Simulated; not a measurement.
Species: Cs V. Configuration: [Kr] 4d10 5s2 5p3.

All-electron calculation, Dirac Kohn-Sham, BP86, spin-unpolarised, spherical densities, finite nucleus; open shells fill j = l - 1/2 first; Fermi nuclear charge, rms radius 4.8041 fm. Program: a radial shooting solver on a logarithmic mesh with Libxc functionals.

Energy parts (eV):
part                      energy
total                 -211906.03
kinetic                225658.19
electron-nucleus      -513059.16
Hartree                 80735.94
exchange-correlation    -5241.00

Orbitals (lengths in bohr, moments of r in powers of bohr):
[
 {"orbital": "1s1/2", "occ.": "2", "eigenvalue (eV)": "-35818.87", "<r^2>": "0.0009250", "small-component weight": "4.12e-02"},
 {"orbital": "2s1/2", "occ.": "2", "eigenvalue (eV)": "-5653.436", "<r^2>": "0.01477", "small-component weight": "8.86e-03"},
 {"orbital": "2p1/2", "occ.": "2", "eigenvalue (eV)": "-5321.592", "<r^2>": "0.01088", "small-component weight": "8.90e-03"},
 {"orbital": "2p3/2", "occ.": "4", "eigenvalue (eV)": "-4969.155", "<r^2>": "0.01216", "small-component weight": "8.41e-03"},
 {"orbital": "3s1/2", "occ.": "2", "eigenvalue (eV)": "-1209.926", "<r^2>": "0.1021", "small-component weight": "2.66e-03"},
 {"orbital": "3p1/2", "occ.": "2", "eigenvalue (eV)": "-1071.223", "<r^2>": "0.09684", "small-component weight": "2.60e-03"},
 {"orbital": "3p3/2", "occ.": "4", "eigenvalue (eV)": "-1003.682", "<r^2>": "0.1047", "small-component weight": "2.47e-03"},
 {"orbital": "3d3/2", "occ.": "4", "eigenvalue (eV)": "-759.8245", "<r^2>": "0.08707", "small-component weight": "2.35e-03"},
 {"orbital": "3d5/2", "occ.": "6", "eigenvalue (eV)": "-745.4860", "<r^2>": "0.08932", "small-component weight": "2.31e-03"},
 {"orbital": "4s1/2", "occ.": "2", "eigenvalue (eV)": "-263.1643", "<r^2>": "0.5439", "small-component weight": "7.90e-04"},
 {"orbital": "4p1/2", "occ.": "2", "eigenvalue (eV)": "-213.3432", "<r^2>": "0.5893", "small-component weight": "7.27e-04"},
 {"orbital": "4p3/2", "occ.": "4", "eigenvalue (eV)": "-199.5175", "<r^2>": "0.6347", "small-component weight": "6.85e-04"},
 {"orbital": "4d3/2", "occ.": "4", "eigenvalue (eV)": "-118.4004", "<r^2>": "0.7934", "small-component weight": "5.46e-04"},
 {"orbital": "4d5/2", "occ.": "6", "eigenvalue (eV)": "-116.0928", "<r^2>": "0.8126", "small-component weight": "5.35e-04"},
 {"orbital": "5s1/2", "occ.": "2", "eigenvalue (eV)": "-65.9245", "<r^2>": "3.004", "small-component weight": "1.78e-04"},
 {"orbital": "5p1/2", "occ.": "2", "eigenvalue (eV)": "-52.3696", "<r^2>": "3.677", "small-component weight": "1.47e-04"},
 {"orbital": "5p3/2", "occ.": "1", "eigenvalue (eV)": "-50.2005", "<r^2>": "3.928", "small-component weight": "1.39e-04"},
 {"orbital": "5d3/2", "occ.": "0", "eigenvalue (eV)": "-31.1272", "<r^2>": "6.421", "small-component weight": "9.00e-05"},
 {"orbital": "5d5/2", "occ.": "0", "eigenvalue (eV)": "-30.8457", "<r^2>": "6.531", "small-component weight": "8.89e-05"},
 {"orbital": "4f5/2", "occ.": "0", "eigenvalue (eV)": "-30.7672", "<r^2>": "2.396", "small-component weight": "2.21e-04"},
 {"orbital": "4f7/2", "occ.": "0", "eigenvalue (eV)": "-30.6077", "<r^2>": "2.428", "small-component weight": "2.18e-04"},
 {"orbital": "6s1/2", "occ.": "0", "eigenvalue (eV)": "-26.3136", "<r^2>": "12.70", "small-component weight": "5.80e-05"},
 {"orbital": "6p1/2", "occ.": "0", "eigenvalue (eV)": "-21.9614", "<r^2>": "16.11", "small-component weight": "4.76e-05"}
]

The highest occupied level is 5p3/2 at -50.200 eV. Summed over all electrons, <r^2> = 31.95 bohr^2, which gives a Langevin (diamagnetic) susceptibility term of -25.3 x 10^-6 cm^3/mol. For comparison, the ionisation energy in NIST's Atomic Spectra Database is 56 eV (theoretical). In exact Kohn-Sham theory the highest level is minus the ionisation energy, but local and semilocal functionals leave it too shallow, through self-interaction and a potential that decays too fast; potentials with the right tail come closer.

Beside tabulated values, note that spin-unpolarised runs miss the spin-polarisation part of the exchange energy of open shells.

Cost: the calculation behind this took 0.16 s of wall time on one thread (processor not recorded).
